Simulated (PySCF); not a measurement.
**Calculated NMR data**

A single conformation, no solvent model, averaged over atoms made equivalent by symmetry, fast rotation or ring inversion, relativity neglected. Shieldings: GIAO PBE0/pcSseg-1; GFN2-xTB structure; PySCF 2.14.0 with density-fitted response routines.

Shifts are taken against calculated references (same method and geometry level): TMS for 1H (σ = 31.72 ppm), 13C (σ = 186.93 ppm). Splittings of carbon signals by F and P are missing where no couplings were computed. Where no couplings were computed, multiplicities follow the n + 1 count of equivalent neighbours, and m marks all less simple cases (inequivalent or close neighbours, rings, F or P nearby). Shifts are as computed. Against solution values, carbons near 30 ppm lie about +3 ppm off and those near 130 ppm about +5 ppm. Of 1211 compounds with measured shifts, 218 miss one by over three times the rms of a fit or turn the order of signals round; such compounds aren't used in these exercises.

**1.** SMILES CC(C)(C)P1(=O)CC1, C₆H₁₃OP. 1H NMR (500 MHz, computed): δ 1.56 (m, 2H), 1.27 (m, 9H), 1.08 (m, 2H). 13C{1H} NMR (computed): δ 38.4 (C), 26.0 (CH3), 9.3 (CH2).

**2.** SMILES C=C[SiH](C=C)C=C, C₆H₁₀Si. 1H NMR (500 MHz, computed): δ 6.61 (m, 3H), 6.52 (m, 3H), 6.16 (m, 3H), 5.06 (q, 1H). 13C{1H} NMR (computed): δ 145.5, 140.5.

**3.** `C#C[C@@H]1[C@H](C#N)[C@H]1C(F)F`, C₇H₅F₂N. 1H NMR (500 MHz, computed): δ 6.52 (m, 1H), 1.99 (m, 1H), 1.97 (m, 1H), 1.73 (m, 1H), 1.64 (d, 1H). 13C{1H} NMR (computed): δ 122.1 (C), 118.5 (CH), 83.5 (C), 78.7 (CH), 35.4 (CH), 14.7 (CH), 9.1 (CH).

**4.** SMILES C=C1C=C(C)[SiH2]C1, C₆H₁₀Si. 1H NMR (500 MHz, computed): δ 6.99 (s, 1H), 5.50 (br s, 1H), 5.30 (br s, 1H), 4.66 (m, 2H), 2.23 (s, 3H), 1.89 (m, 2H). 13C{1H} NMR (computed): δ 159.7, 158.3, 152.7, 118.2, 23.5, 13.6.

Timing: 4 timed runs behind this (PBE0/pcSseg-1 NMR shielding; inputs of 15 to 21 atoms) needed 38 s to 2 min of wall time each, on one thread of Arm Neoverse V1 (where recorded). Some hosts were shared with other jobs.
